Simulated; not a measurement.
Results of a calculation; reference values are marked as such.
The iron ion Fe3+, 23 electrons, occupied as [Ne] 3s1 3p6 3d5 4p1 (not the ground configuration).

Code: a radial shooting solver on a logarithmic mesh with Libxc functionals. Model: non-relativistic Kohn-Sham, PBE, spin-polarised, spherical densities, point nucleus; open shells are filled with parallel spins first.

Energy parts (Ry):
part                       energy
total                 -2515.18879
kinetic                2513.45594
electron-nucleus      -5906.92246
Hartree                 986.19566
exchange-correlation   -107.91793

Orbitals (lengths in bohr, moments of r in powers of bohr; r(max) is where P^2 peaks):
orbital,occ.,eigenvalue (Ry),<r>,r(max),<1/r>
1s up,1,-513.4210,0.05914,0.03895,25.52
1s down,1,-513.3753,0.05914,0.03895,25.52
2s up,1,-63.07606,0.2703,0.2253,5.460
2s down,1,-62.81244,0.2696,0.2250,5.473
2p up,3,-54.93956,0.2369,0.1810,5.413
2p down,3,-54.72984,0.2362,0.1808,5.425
3s up,1,-10.46904,0.8007,0.7019,1.763
3s down,0,-9.83110,0.8078,0.7045,1.745
3p up,3,-8.05536,0.8290,0.7063,1.652
3p down,3,-7.43395,0.8400,0.7101,1.630
3d up,5,-4.09192,0.9125,0.6723,1.391
3d down,0,-3.50853,0.9498,0.6833,1.353
4s up,0,-2.61273,2.158,1.944,0.6162
4p up,1,-2.05618,2.430,2.174,0.5427
4d up,0,-1.27579,3.195,2.852,0.4111

The highest occupied level is 4p up at -27.976 eV. The configuration is held as typed, so some empty levels lie below it. Virial ratio -V/T = 2.00069. The density falls to 0.001 e/bohr^3 at r = 3.57 bohr.

The calculation behind this needed 0.14 s on one thread (processor not recorded).
